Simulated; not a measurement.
Reactions of `BC[SiH](N)Cl`.

Gas-phase electronic energies from the program, PBE0-D4/def2-TZVP geometries. CCSD(T)/CBS adds triple-zeta CCSD(T) − MP2 to the extrapolated MP2 energy (def2 sets, frozen cores). This one scheme is used for every species. Triplets are unrestricted, without spin–orbit coupling. Each species was taken in one conformer, which may not be the lowest. Close contacts that the SMILES don't draw, and that count in the energies: Cl···B 2.18 Å in `B[SiH](N)Cl`.

**Question.** Order these by ΔE at CCSD(T)/CBS, lowest first. (Estimate.)
A. `BC[SiH](N)Cl` → `BCCl` + `N[SiH]`
B. `BC[SiH](N)Cl` + `F[SiH]1CC1` → `B[C@@H]1C[Si@@H]1F` + `C[SiH](N)Cl`
C. `BC[SiH](N)Cl` + ethanol → `BOCC` + `C[SiH](N)Cl`
D. `BC[SiH](N)Cl` + H₂S → `BS` + `C[SiH](N)Cl`
E. `BC[SiH](N)Cl` + `BC1CO1` → `B[SiH](N)Cl` + `BCC1CO1`
F. `BC[SiH](N)Cl` → `B[SiH](N)Cl` + `[CH2]` (triplet)
G. `BC[SiH](N)Cl` + silanol → `N[SiH](Cl)O[SiH3]` + `BC`

**Answer.** C (-32.4 kcal/mol), G (-25.8 kcal/mol), D (-19.7 kcal/mol), B (-8.9 kcal/mol), E (+22.1 kcal/mol), A (+86.4 kcal/mol), F (+127.5 kcal/mol).

Largest T1 diagnostic: 0.015, for `N[SiH]`.

Wall-clock times of runs on species here: PBE0-D4/def2-TZVP vibrational analysis (14 runs), 1.9 s to 2.2 min each. They ran on 2 to 4 threads of various AMD EPYC, Arm Neoverse and Intel Xeon processors (where recorded), plus one NVIDIA H100 GPU for 2 of the runs. Some shared hosts and GPUs; development build.
